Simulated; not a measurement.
Reactions of `[CH3][SnH2][BH][SiH3]`.

Calculated with an electronic-structure code (gas phase, PBE0-D4/def2-TZVP geometries, no zero-point term in ΔE). CCSD(T)/CBS is the MP2 limit (def2-TZVPP, def2-QZVPP) plus CCSD(T) − MP2 in def2-TZVPP, frozen cores. This one scheme is used for every species. Functionals use def2-TZVPP. Elements past krypton have def2 core potentials. For Br, Ge, Se, Sn, Te outer-core shells are correlated without core-valence functions, which leaves a few kJ/mol of doubt a bond. Scalar relativity is left out up to krypton. Each species was taken in one conformer, which may not be the lowest. Close contacts that the SMILES don't draw, and that count in the energies: Br···B 2.29 Å in `[SiH3]BCBr`.

| reaction | PBE-D4 (kJ/mol) | B2PLYP (kJ/mol) | r2SCAN-D4 (kJ/mol) | CCSD(T)/CBS(def2) (kJ/mol) |
| --- | --- | --- | --- | --- |
| `[CH3][SnH2][BH][SiH3]` + `[Cl][GeH3]` → `[SiH3][BH][GeH2][Cl]` + `[CH3][SnH3]` | -6 | -5 | -6 | -1 |
| `[CH3][SnH2][BH][SiH3]` + `C=CCBr` → `[SiH3]BCBr` + `C=[CH][SnH2][CH3]` | -38 | -36 | -38 | -40 |
| `[CH3][SnH2][BH][SiH3]` + `OC[SiH2]Cl` → `[CH3][SnH2][SiH2]Cl` + `OCB[SiH3]` | -48 | -44 | -45 | -39 |
| `[CH3][SnH2][BH][SiH3]` + `[SH][AlH][SH]` → `[SiH3][S][AlH][SH]` + `[BH2][SnH2][CH3]` | -58 | -68 | -65 | -67 |
| `[CH3][SnH2][BH][SiH3]` + `CN[SiH2]F` → `CN([SiH3])[SiH2]F` + `[BH2][SnH2][CH3]` | -38 | -58 | -49 | -56 |
| `[CH3][SnH2][BH][SiH3]` + `ClC[TeH]` → `[SiH3][Te]CCl` + `[BH2][SnH2][CH3]` | -58 | -66 | -62 | -65 |
| `[CH3][SnH2][BH][SiH3]` + H–F → `FB[SiH3]` + `[CH3][SnH3]` | -136 | -151 | -145 | -129 |
| `[CH3][SnH2][BH][SiH3]` + CH₃SH → `CSB[SiH3]` + `[CH3][SnH3]` | -129 | -126 | -130 | -116 |
| `[CH3][SnH2][BH][SiH3]` + `C[Se][SiH2]O` → `[CH3][SnH2][SiH2]O` + `C[Se]B[SiH3]` | -77 | -70 | -72 | -64 |
| `[CH3][SnH2][BH][SiH3]` + `C=CNC` → `C=CN(C)[SiH3]` + `[BH2][SnH2][CH3]` | -41 | -62 | -53 | -61 |

Largest T1 diagnostic: 0.015, for `CSB[SiH3]`.

Wall times of runs on species here (2 to 14 atoms): PBE-D4/def2-TZVPP single point (26 runs), 0.2 to 13 s each; r2SCAN-D4/def2-TZVPP single point (26 runs), 0.5 to 15 s each; PBE0-D4/def2-TZVP relaxation (26 runs), 0.76 s to 8.1 min each; PBE0-D4/def2-TZVP vibrational analysis (21 runs), 1.2 s to 6.1 min each. They ran on 2 to 4 threads of various AMD EPYC, Arm Neoverse and Intel Xeon processors (where recorded). Some hosts were shared, so the times are rough. The program was a development build.
